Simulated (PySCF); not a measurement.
The 5-electron isoelectronic series, non-relativistic

All values are computed (PySCF 2.14, energy differences of UHF-based or UKS calculations, no spin-orbit coupling). Each ion has its own even-tempered basis scaled to its charge (20s13p6d6f5g for the first); frozen: nothing. Ionisation energies in eV, correlation energies of the ion in mhartree.

```tsv
ion	configuration	UHF	LDA	PBE	PBE0	r2SCAN	MP2 (all electrons)	E_corr MP2	NIST (with spin-orbit, Breit and QED)
O³⁺	[He] 2s2 2p1 (2P)	77.331	77.843	78.090	78.072	78.339	77.643	n/a	77.413
Ca¹⁵⁺	[He] 2s2 2p1 (2P)	970.16	969.19	971.07	971.04	971.82	969.92	-183.4	973.7 ± 0.3 (s)
Fe²¹⁺	[He] 2s2 2p1 (2P)	1784.2	1782.3	1785.2	1785.1	1786.2	1783.6	-207.5	1798.4 ± 0.8 (s)
Se²⁹⁺	[He] 2s2 2p1 (2P)	3250.6	3247.4	3251.6	3251.6	3252.9	3249.5	-238.5	3301.8 ± 2.1 (s)
Mo³⁷⁺	[He] 2s2 2p1 (2P)	5152.4	5147.9	5153.5	5153.4	5155.1	5150.9	-268.6	5287 ± 4 (s)
Sn⁴⁵⁺	[He] 2s2 2p1 (2P)	7489.7	7483.7	7490.8	7490.7	7492.7	7487.6	-298.2	7790 ± 4 (t)
Ce⁵³⁺	[He] 2s2 2p1 (2P)	10262.3	10254.9	10263.4	10263.3	10265.7	10259.7	-327.5	10840 ± 5 (t)
Dy⁶¹⁺	[He] 2s2 2p1 (2P)	13470.3	13461.5	13471.5	13471.4	13474.0	13467.2	-357.1	14495 ± 12 (t)
Ta⁶⁸⁺	[He] 2s2 2p1 (2P)	16634.4	16624.3	16635.7	16635.6	16638.5	16630.9	n/a	18250 ± 50 (t)
Hg⁷⁵⁺	[He] 2s2 2p1 (2P)	20131.9	20120.6	20133.2	20133.1	20136.3	20127.9	-408.3	22580 ± 100 (t)
Ra⁸³⁺	[He] 2s2 2p1 (2P)	24537.2	24524.4	24538.6	24538.4	24541.9	24532.7	-437.7	28370 ± 190 (t)
Cm⁹¹⁺	[He] 2s2 2p1 (2P)	29377.9	29363.7	29379.3	29379.1	29383.0	29372.9	-466.7	35200 ± 300 (t)
Rf⁹⁹⁺	[He] 2s2 2p1 (2P)	34653.9	34638.3	34655.4	34655.2	34659.4	34648.4	-495.9	43400 ± 500 (t)
```

Each ion has its own basis, which adds noise of up to about 0.1 % along the series.

NIST values marked (s) are semi-empirical, (t) theoretical. Open shells are high-spin determinants of the terms that Hund's rules give.

MP2 underrates the 2s², 2p² near-degeneracy of four-electron ions.

All relativistic terms are absent from the calculated values; where these lie close to NIST, scalar and spin-orbit shifts of opposite sign can cancel.
